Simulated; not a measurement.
**Relaxing a trial structure of CHGaOZn**

The starting geometry of this gas-phase singlet was optimised with GFN2-xTB.

```tsv
atom	x (Å)	y (Å)	z (Å)
C	-1.3181	0.2408	-0.3568
Ga	-2.9661	-0.5526	-2.6663
O	-2.4712	0.2034	-0.4321
Zn	-0.3593	-0.7808	-2.0741
H	-1.8605	1.0733	-3.0810
```

Q: Predict what it relaxes into with PBE0-D3(BJ)/pcseg-1.

A: It falls apart into GaHZn + CO. Distances that change by over a tenth: Ga2–H5 (2.01 → 1.70 Å). Contacts that open: C1–Zn4 (2.22 → 3.41 Å).

The energy falls by 0.74 eV over 13 steps:

| step | E − E(last) (eV) |
| --- | --- |
| 1 | 0.737 |
| 2 | 0.320 |
| 4 | 0.032 |
| 5 | 0.004 |
| 6 | 0.002 |
| 8 | 0.001 |
| 9 | 0.001 |
| 10 | 0.000 |
| 12 | 0.000 |
| 13 | 0.000 |

Final geometry (Å):

```xyz
5

C    -1.4760    0.5733    0.0374
Ga   -2.8098   -0.5089   -2.9985
O    -2.5630    0.2615   -0.0249
Zn   -0.1492   -1.1119   -2.6091
H    -1.9771    0.9700   -3.0153
```

No frequencies were run, so the end isn't proven a minimum. Run with an electronic-structure code, 21 s on 2 threads of AMD EPYC 7R43 64-Core Processor (Zen 3), with other jobs on the host.
